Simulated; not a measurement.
Reactions of CH5BFN, SMILES `CB(N)F`.

Computed with an electronic-structure code on PBE0-D4/def2-TZVP structures; ΔE is electronic, products minus reactants. CCSD(T)/CBS adds triple-zeta CCSD(T) − MP2 to the extrapolated MP2 energy (def2 sets, frozen cores). This one scheme is used for every species. DFT in def2-TZVPP. B3LYP here is the variant with VWN-RPA as its local correlation; programs differ in this. For Ga, Se outer-core shells are correlated without core-valence functions, which leaves a few kJ/mol of doubt a bond. Scalar relativity is left out up to krypton. One conformer a species, not always the lowest.

```csv
reaction,B3LYP-D4 (kJ/mol)
`CB(N)F` + CH₃OH → `COB(C)N` + H–F,26
`CB(N)F` + `[F][Ga]([F])[SH]` → `CB(N)S` + `[F][Ga]([F])[F]`,105
`CB(N)F` + `C=CCOC(C)=O` → `CB(F)OC(C)=O` + `C=CCN`,23
`CB(N)F` + `O[SiH](F)[SiH3]` → `CO[SiH](F)[SiH3]` + `NBF`,94
`CB(N)F` + `C[SeH]` → `C[Se]B(C)F` + NH₃,60
`CB(N)F` + `ClCC1CO1` → `CB(F)CCl` + `NC1CO1`,138
```

Task: Give the CCSD(T)/CBS values in the same order. (Estimate.)

Result: the program gave: 20, 102, 20, 102, 52, 141 kJ/mol.

Largest T1 diagnostic: 0.015, for `[F][Ga]([F])[F]`.

Wall times of runs on species here: PBE0-D4/def2-TZVP vibrational analysis (15 runs), 1.2 s to 5.4 min each. They ran on 2 to 4 threads of various AMD EPYC and Arm Neoverse processors (where recorded). Some shared hosts; development build.
